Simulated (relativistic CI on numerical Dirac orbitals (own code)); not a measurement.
## Fm⁸⁺: q coefficients and field-shift factors

These numbers are calculated, not measured: Dirac-Coulomb-Breit CI, KLI orbitals optimised for each configuration, derivatives by finite differences, unscaled Slater integrals, QED left out (own radial code, finite nucleus).

CI space (outside the closed core [Rn]): 5f6, 5f5.7s, 5f4.7s2. Levels of other configurations are missing.

With x = (α/α₀)² − 1 an excitation energy changes as ω = ω₀ + qx; K = 2q/ω₀ is the relative enhancement. Terms are leading LS components, so labels can repeat. The field-shift factor is F = δν/δ⟨r²⟩ for the transition from the lowest level.

Lowest level 5f6 5D_0.

| Level | ω₀ (cm⁻¹) | q (cm⁻¹) | K | F (GHz/fm²) |
| --- | --- | --- | --- | --- |
| 5f6 7F_1 | 7839.9 | 14500 | 3.7 | 5.15 |
| 5f6 7F_2 | 14433.4 | 23370 | 3.24 | 8.54 |
| 5f6 7F_3 | 19591.4 | 28110 | 2.87 | 10.6 |
| 5f6 7F_4 | 23706.8 | 30620 | 2.58 | 11.8 |
| 5f6 7F_0 | 26611.5 | 22570 | 1.7 | 10.1 |
| 5f6 7F_5 | 26741.0 | 30830 | 2.31 | 12.3 |
| 5f6 7F_6 | 27439.8 | 23330 | 1.7 | 10.3 |
| 5f6 5D_1 | 36533.0 | 28650 | 1.57 | 13.2 |
| 5f6 5L_6 | 37188.2 | 19600 | 1.05 | 10.7 |
| 5f6 3F_2 | 42962.7 | 15820 | 0.737 | 10.5 |
| 5f6 5H_3 | 44973.8 | 17970 | 0.799 | 11.3 |
| 5f6 5D_2 | 45252.2 | 31370 | 1.39 | 15.1 |
| 5f6 5L_7 | 46283.5 | 24790 | 1.07 | 13.4 |
| 5f6 5H_5 | 46610.0 | 23100 | 0.991 | 13 |
| 5f6 5H_4 | 47444.3 | 21590 | 0.91 | 12.7 |
| 5f6 5L_6 | 49766.6 | 32310 | 1.3 | 16 |
| 5f6 5D_3 | 51649.9 | 28930 | 1.12 | 15.3 |
| 5f6 5L_8 | 51873.8 | 28960 | 1.12 | 15.4 |
| 5f6 5L_10 | 53284.2 | 25780 | 0.968 | 14.7 |
| 5f6 5G_4 | 53693.7 | 24200 | 0.901 | 14.3 |
| 5f6 5G_5 | 55181.8 | 19720 | 0.715 | 13.2 |
| 5f6 5L_9 | 55256.0 | 31490 | 1.14 | 16.5 |
| 5f6 5G_2 | 55560.8 | 24600 | 0.886 | 14.7 |

At this charge configurations can still be misplaced by up to about 7 % of their energy. Terms inside the open d or f shell come out 10 to 20 % too wide with unscaled integrals. Levels and lines within the n = 5 or 6 shells can be off by up to 10 % or somewhat more, and those that change n by about 2 %, since core polarisation is missing.
